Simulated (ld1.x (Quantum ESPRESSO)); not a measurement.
# Sr (Z = 38): ultrasoft pseudisation with PBE, scalar-relativistic reference atom.

| Item | Value |
| --- | --- |
| Element | Sr |
| Generator | ld1.x (Quantum ESPRESSO) 7.5 |
| Type | ultrasoft |
| Functional | PBE |
| Relativity | scalar-relativistic |
| Frozen core | [Ar] 3d10 |
| Valence charge | 10 |
| Reference configuration | 4s2 4p6 4d0 5s2 5p0 |
| Partial waves | 4s (bound): rcut 2.55, rcutus 2.70 bohr; 5s (bound): rcut 2.55, rcutus 2.70 bohr; 4p (bound): rcut 2.10, rcutus 2.60 bohr; 5p (bound, empty): rcut 2.10, rcutus 2.60 bohr; 4d (bound, empty): rcut 2.75, rcutus 3.05 bohr; 4d channel at 0.25 Ry: rcut 2.75, rcutus 3.05 bohr |
| Local potential | all-electron potential smoothed inside 2.50 bohr (lloc = -1) |
| Core correction | Bessel-smoothed model core, default radius (core density twice the valence density) |
| Augmentation charge | PSQ, inside the norm-conserving radii |

All-electron outer shells of the reference configuration (PBE, scalar-relativistic, ld1.x):

```
shell  level (eV)  outermost node (bohr)  outermost maximum (bohr)
   3p     -256.15                   0.19                      0.43
   3d     -128.02                      –                      0.38
   4s      -40.90                   0.59                      1.19
   4p      -22.82                   0.61                      1.33
   5s       -3.53                   1.65                      3.72
   5p       -1.28                   1.96                      4.83
   4d       -1.28                   0.65                      2.12
```

Problem. Does the generator finish with these settings?

Solution. Yes, a potential is produced and its reference levels are reproduced.

Problem. Is the overlap operator S = 1 + Σ q|β⟩⟨β| positive definite (Bessel basis up to 400 Ry)?

Solution. No: its lowest eigenvalue is -0.061, in the s channel, so the generalised eigenproblem breaks down once the basis is large enough.

Its largest configuration-test error is -267 meV (4s2 4p6 4d0 5s0 5p1). Test run stopped at test 5 of 7 (negative rho), 1 before it not solved. Not counted: 4s2 4p6 4d0 5s0 5p0 (solver errors, printed error -365 eV).

The ghost test of this file was not conclusive. Its overlap operator is not positive definite in a basis up to 400 Ry (lowest eigenvalue s -0.06), so the file is unfit for use: the generalised eigenproblem breaks down once the basis is large enough, and its test numbers describe a broken file.

Time and hardware: the calculation behind this took 1.9 s of wall time on one thread (processor not recorded).
